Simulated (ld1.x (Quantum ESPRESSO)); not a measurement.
**Pseudopotential generation for Zn (Z = 30): ultrasoft, PBE, scalar-relativistic.**

ld1.x (Quantum ESPRESSO) 7.5 was run on this input:

```
&input
   title='Zn', zed=30., rel=1, dft='PBE', iswitch=3,
   config='[Ar] 3d10 4s2 4p0',
   nld=3, rlderiv=2.70, eminld=-3.0, emaxld=5.0, deld=0.02
 /
 &inputp
   pseudotype=3, tm=.true., lloc=-1, rcloc=1.35,
   nlcc=.false.,
   which_augfun='PSQ', rmatch_augfun=1.00,
   file_pseudopw='Zn.UPF', file_wfcaegen='ae.wfc', file_wfcncgen='nc.wfc', file_beta='beta', file_chi='chi', file_wfcusgen='us.wfc'
 /
6
4S  1  0   2.00   0.00  1.60  1.80  0.0
4S  1  0   0.00   3.55  1.60  1.80  0.0
4P  2  1   0.00   0.00  2.10  2.50  0.0
4P  2  1   0.00   3.70  2.10  2.50  0.0
3D  3  2  10.00   0.00  1.35  1.70  0.0
3D  3  2   0.00  -0.30  1.35  1.70  0.0
 &test
   configts(1)='3d10 4s2 4p0'
 /
```

Command:

```bash
ld1.x < Zn.in > Zn.out
```

The program printed (shortened: banner, matrices, multipoles, cross overlaps and the repeated all-electron block are left out):

```
Program LD1 v.7.5
     --------------------------- All-electron run ----------------------------

     Zn
     scalar relativistic calculation

     atomic number is 30.00
     dft =PBE   lsd =0 sic =0 latt =0  beta=0.20 tr2=1.0E-14
     Exchange-correlation= PBE
                           (   1   4   3   4   0   0   0)
     mesh =1201 r(mesh) =  99.36527 a.u. xmin = -7.00 dx = 0.01250
     1 Ry =  13.60569312 eV, c = 137.03599908

     n l     nl                  e(Ry)          e(Ha)          e(eV)
     1 0     1S 1( 2.00)      -700.1289      -350.0645     -9525.7391
     2 0     2S 1( 2.00)       -85.1358       -42.5679     -1158.3320
     2 1     2P 1( 6.00)       -73.7947       -36.8974     -1004.0284
     3 0     3S 1( 2.00)        -9.4984        -4.7492      -129.2320
     3 1     3P 1( 6.00)        -6.1299        -3.0650       -83.4022
     3 2     3D 1(10.00)        -0.7453        -0.3726       -10.1401
     4 0     4S 1( 2.00)        -0.4394        -0.2197        -5.9784
     4 1     4P 1( 0.00)        -0.0820        -0.0410        -1.1157

     final scf error:  2.0E-15 reached in  27 iterations

     Etot =   -3592.040867 Ry,   -1796.020433 Ha,  -48872.205716 eV

     Ekin =    3649.231452 Ry,    1824.615726 Ha,   49650.323265 eV
     Encl =   -8655.752198 Ry,   -4327.876099 Ha, -117767.508157 eV
     Eh   =    1557.506062 Ry,     778.753031 Ha,   21190.949512 eV
     Exc  =    -143.026182 Ry,     -71.513091 Ha,   -1945.970336 eV

     normalization and overlap integrals

     s(1S/1S) =  1.000000  <r> =   0.0503  <r2> =    0.0034  r(max) =   0.0329
     s(2S/2S) =  1.000000  <r> =   0.2262  <r2> =    0.0604  r(max) =   0.1894
     s(2P/2P) =  1.000000  <r> =   0.1983  <r2> =    0.0482  r(max) =   0.1513
     s(3S/3S) =  1.000000  <r> =   0.6810  <r2> =    0.5360  r(max) =   0.5908
     s(3P/3P) =  1.000000  <r> =   0.7133  <r2> =    0.6015  r(max) =   0.5908
     s(3D/3D) =  1.000000  <r> =   0.9115  <r2> =    1.1324  r(max) =   0.5691
     s(4S/4S) =  1.000000  <r> =   2.6547  <r2> =    8.2934  r(max) =   2.0882
     s(4P/4P) =  1.000000  <r> =   4.3426  <r2> =   23.2889  r(max) =   3.0765

     ------------------------ End of All-electron run ------------------------

     --------------------- Generating US pseudopotential ---------------------

      Generating local potential from pseudized AE potential:
      Matching radius rcloc =   1.3500

      Local pseudo, rcloc= 1.348 Estimated cut-off energy=    13.70 Ry
      Wfc-us  4S rcutus= 1.820  Estimated cut-off energy=    12.87 Ry
      Wfc-us  4S rcutus= 1.820  Estimated cut-off energy=    20.31 Ry
      Wfc-us  4P rcutus= 2.519  Estimated cut-off energy=    11.52 Ry
      Wfc-us  4P rcutus= 2.519  Estimated cut-off energy=    23.90 Ry
      Wfc-us  3D rcutus= 1.688  Estimated cut-off energy=    41.39 Ry
      Wfc-us  3D rcutus= 1.688  Estimated cut-off energy=    55.49 Ry

     Q pseudized with Bessel functions
     Expected ecutrho=     379.8995 due to l1=  2   l2=  2

     ------------------- End of pseudopotential generation -------------------

     Computing logarithmic derivative in   2.69817
     Computing logarithmic derivative in   2.69817
     Computing the partial wave expansion
     R is outside the sphere for l=    0 j= 0.00
     R is outside the sphere for l=    0 j= 0.00
     R is outside the sphere for l=    1 j= 0.00
     R is outside the sphere for l=    1 j= 0.00
     R is outside the sphere for l=    2 j= 0.00
     R is outside the sphere for l=    2 j= 0.00

     ---------------------- Testing the pseudopotential ----------------------

     Zn
     scalar relativistic calculation

     atomic number is 30.00   valence charge is 12.00
     dft =PBE   lsd =0 sic =0 latt =0  beta=0.20 tr2=1.0E-14
     mesh =1201 r(mesh) =  99.36527 xmin = -7.00 dx = 0.01250

     n l     nl             e AE (Ry)        e PS (Ry)    De AE-PS (Ry)
     3 2     3D   1(10.00)       -0.74529       -0.74529        0.00000
     1 0     4S   1( 2.00)       -0.43941       -0.43941        0.00000
     2 1     4P   1( 0.00)       -0.08200       -0.08200        0.00000

     eps = 3.8E-15  iter =  4

     Etot =   -3592.040867 Ry,   -1796.020433 Ha,  -48872.205716 eV
     Etotps =  -126.004731 Ry,     -63.002365 Ha,   -1714.381695 eV

     Ekin =      23.465541 Ry,      11.732770 Ha,     319.264944 eV
     Encl =    -315.652066 Ry,    -157.826033 Ha,   -4294.665139 eV
     Ehrt =     123.164243 Ry,      61.582122 Ha,    1675.734894 eV
     Ecxc =     -18.227788 Ry,      -9.113894 Ha,    -248.001691 eV
     Epseu=      61.245340 Ry,      30.622670 Ha,     833.285296 eV

     ---------------------- End of pseudopotential test ----------------------
```

Generation and configuration tests took about 1.6 s on one core of a shared server CPU.
